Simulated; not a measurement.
`F[C](F)(F)[Ge]([Cl])([Cl])[C](F)(F)F` → `[Cl][Ge][Cl]` + `FC(F)(F)C(F)(F)F` at 298.15 K and 1 bar (germylene formation by 1,1-elimination).

Computed with an electronic-structure code on PBE0-D4/def2-TZVP structures; ΔE is electronic, products minus reactants. CCSD(T)/CBS is the MP2 limit (def2-TZVPP, def2-QZVPP) plus CCSD(T) − MP2 in def2-TZVPP, frozen cores. For Ge outer-core shells are correlated without core-valence functions, which leaves a few kJ/mol of doubt a bond. Scalar relativity is left out up to krypton.

```csv
species,CCSD(T)/CBS energy (Eh),H − E (kJ/mol),S (J/(mol·K))
`F[C](F)(F)[Ge]([Cl])([Cl])[C](F)(F)F`,-3670.59622,118.1,496.8
`[Cl][Ge][Cl]`,-2995.74627,18.9,295.4
`FC(F)(F)C(F)(F)F`,-674.85415,98.1,331.7
```

H − E and S are ideal-gas, rigid-rotor, harmonic terms from PBE0-D4/def2-TZVP. 1 Eh = 2625.50 kJ/mol, R = 8.31446 J/(mol·K).

Question: By hand: ΔE, ΔH, ΔS and ΔG.

Answer: ΔE = (-2995.74627) + (-674.85415) − (-3670.59622) = -0.00420 Eh = -11.0 kJ/mol. Δ(H − E) = 18.9 + 98.1 − 118.1 = -1.1, so ΔH = -12.1 kJ/mol. ΔS = 295.4 + 331.7 − 496.8 = 130.3 J/(mol·K). ΔG = -12.1 − 298.15 × (130.3)/1000 = -50.9 kJ/mol.

Question: By hand: the equilibrium constant, and the temperature at which ΔG would vanish if ΔH and ΔS stayed fixed.

Answer: log₁₀ K = −ΔG/(RT ln 10) = 8.9. ΔH and −TΔS have one sign here, so there is no such temperature.

The number of gas molecules changes by +1, which sets the sign of ΔS. A doubt of 5 kJ/mol in ΔE shifts log₁₀ K by 0.9 here. Modes under 60 cm⁻¹, often nearly free rotors, make the harmonic entropy too high. These are equilibria of isolated gas molecules and say nothing of rates. Largest T1 diagnostic: 0.013 (customary marks: 0.02 for closed shells, 0.045 for open ones).

Wall times of runs on species here (3 to 11 atoms): PBE0-D4/def2-TZVPP single point (3 runs), 1.1 to 5.5 s each on 2 to 4 threads, plus one NVIDIA H100 GPU for one of the runs; PBE0-D4/def2-TZVP vibrational analysis (3 runs), 6.5 to 80 s each on 2 to 4 threads, plus one NVIDIA H100 GPU for 2 of the runs. They ran on AMD EPYC 7R13 or Arm Neoverse V1. The hosts and some GPUs were shared, and the program was a development build.
